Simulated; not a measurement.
Method: scalar-relativistic Kohn-Sham, LB94 model potential, spin-polarised, spherical densities, finite nucleus; open shells are filled with parallel spins first (spin-orbit coupling, left out, can overturn this in heavy ions); Fermi nuclear charge, rms radius of each element as measured or else 0.836 A^(1/3) + 0.57 fm; computed with a radial shooting solver on a logarithmic mesh with Libxc functionals. Response by self-consistent Sternheimer equations with the Hartree and adiabatic LDA kernel, the relativistic mass of each level held fixed and spin-orbit coupling left out. For heavy and open-shell atoms this level of theory can miss by tens of per cent. Rank P+, Rn2+, Fm+, Cf+, F, As+, Cl (NIST ground configurations) by static dipole polarisability, largest first.

Answer. Cf+ 39.20, Fm+ 35.93, As+ 15.55, Rn2+ 15.00, Cl 14.94, P+ 14.34, F 3.543 bohr^3.

Time and hardware: 7 timed runs behind this needed 0.29 to 3.5 s of wall time each (median 2 s), on one thread (processor not recorded).
